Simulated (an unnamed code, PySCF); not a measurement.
System: fluoride with 1 H2O, sum formula H2OF, net charge -1, singlet state. It need not be the lowest isomer of its formula. 
Structure (B3LYP-D3(BJ)/def2-TZVP (unnamed code) minimum search):
```
O
H 1 0.9617
H 1 1.0827 2 101.89
F 3 1.3470 2 139.33 1 -180.00
```
Charge -1, spin multiplicity 1.

Wanted: vertical ionisation energy (to the doublet state of charge +0; each state is the SCF solution reached for its spin), in eV. Cores are frozen in the correlated levels unless marked. Open shells are spin-unrestricted. Spin-orbit coupling is left out. No relativistic terms. Anions need diffuse functions: aug- sets have them; def2-D sets add few. Basis-set limits of correlation are two-point, X^-3; Hartree-Fock from the larger set. [CCSD(T)-MP2]/basis is that difference in the basis named.

| level | program | vertical ionisation energy (eV) | minus last row |
|---|---|---|---|
| HF/aug-cc-pVDZ | unnamed code | 3.39 | -1.67 |
| HF/aug-cc-pVTZ | unnamed code | 3.30 | -1.76 |
| PBE/def2-TZVPD | unnamed code | 4.16 | -0.90 |
| M06-2X/def2-TZVPD | PySCF | 4.90 | -0.16 |
| wB97M-V/def2-TZVPD | unnamed code | 4.76 | -0.30 |
| wB97X-V/def2-TZVPD | unnamed code | 4.75 | -0.31 |
| B2PLYP/def2-TZVPD | unnamed code | 4.83 | -0.23 |
| MP2/aug-cc-pVTZ | unnamed code | 5.45 | 0.39 |
| MP2/def2-TZVPPD | unnamed code | 5.40 | 0.34 |
| RI-MP2/aug-cc-pVQZ | unnamed code | 5.53 | 0.47 |
| RI-MP2/def2-QZVPPD | unnamed code | 5.48 | 0.42 |
| RI-MP2/CBS(def2-TZVPPD,def2-QZVPPD) | unnamed code | 5.55 | 0.49 |
| SCS-MP2/aug-cc-pVDZ | unnamed code | 5.19 | 0.13 |
| SCS-MP2/def2-SVPD | unnamed code | 5.25 | 0.19 |
| SCS-MP2/def2-TZVPPD | unnamed code | 5.23 | 0.17 |
| CCSD/aug-cc-pVDZ | unnamed code | 4.78 | -0.28 |
| CCSD/def2-SVPD | unnamed code | 4.85 | -0.21 |
| CCSD/aug-cc-pVTZ | unnamed code | 4.83 | -0.23 |
| CCSD(T)/def2-SVPD | unnamed code | 4.89 | -0.17 |
| CCSD(T)/aug-cc-pVTZ | unnamed code | 4.92 | -0.14 |
| RI-MP2/CBS(aug-cc-pVTZ,aug-cc-pVQZ)+[CCSD(T)-MP2]/aug-cc-pVTZ | unnamed code | 5.06 | 0.00 |

For comparison, minus the highest occupied orbital energy (PySCF): 0.28 eV at BP86/def2-TZVPD, 0.91 eV at TPSSh/def2-TZVPD, 0.21 eV at TPSS/def2-TZVPD.
